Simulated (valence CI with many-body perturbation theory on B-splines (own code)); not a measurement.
**No30+ in three bases**

Computed by relativistic CI+MBPT: four valence electrons over a frozen Dirac-Fock core [Xe] 4f14, radial functions for each j: 7 s, 7 p, 8 d, 6 f, 4 g, 1 h, with the one-electron correlation potential Σ1 (screened to all orders), the two-electron term Σ2, the three-electron term Σ3, Breit, model QED; selected single and double excitations, second order for the rest, scaled by the run's own slope (own B-spline code, finite nucleus).

The last digits are not significant, and no measured levels were compared; by estimate large intervals hold to a few tenths of a per cent, small ones and those within an open d or f shell to about a per cent. Only levels of the ground parity were solved; by the run's estimate the other parity begins above the list, which can be wrong where configurations are misplaced.

The reference run has the lowest level (5d3/2^4) J=0 and an ionisation energy of 935.425 eV. Its largest variational space holds 18179 state functions.

Levels are named by their leading jj configuration (3d3/2^4 stands for four electrons in 3d with j = 3/2), which in mixed levels can hold well under half, so a name can repeat and another be missing. Letters in brackets count levels of one name in rising energy.

Changed runs:
A. basis 6 s, 6 p, 5 d, 5 f, 1 g
B. basis 5 s, 5 p, 4 d, 4 f

Excitation energies of the reference run in cm⁻¹, and shifts in cm⁻¹:

| Level | Reference | A | B |
| --- | --- | --- | --- |
| (5d3/2^3 5d5/2) J=1 | 154134 | -252 | -538 |
| (5d3/2^3 5d5/2) J=4 | 182873 | -40 | +394 |
| (5d3/2^3 5d5/2) J=2 | 187369 | -123 | +419 |
| (5d3/2^3 5d5/2) J=3 | 194326 | -81 | +609 |
| (5d3/2^2 5d5/2^2) J=0 [a] | 328379 | -280 | -612 |
| (5d3/2^2 5d5/2^2) J=2 [a] | 328512 | -292 | -209 |
| (5d3/2^2 5d5/2^2) J=4 [a] | 336516 | -262 | -179 |
| (5d3/2^2 5d5/2^2) J=3 [a] | 338613 | -302 | -119 |
| (5d3/2^2 5d5/2^2) J=5 | 349428 | -166 | +380 |
| (5d3/2^2 5d5/2^2) J=1 | 357624 | -170 | +533 |
| (5d3/2^2 5d5/2^2) J=6 | 358010 | -83 | +691 |
| (5d3/2^2 5d5/2^2) J=3 [b] | 364910 | -110 | +890 |
| Ionisation energy (eV) | 935.425 | -0.071 | -0.154 |

Time and hardware: 3 timed runs behind this took 46 to 67 s of wall time each, on one thread of Intel Xeon Platinum 8488C (Sapphire Rapids). The hosts were shared, so the times are rough.
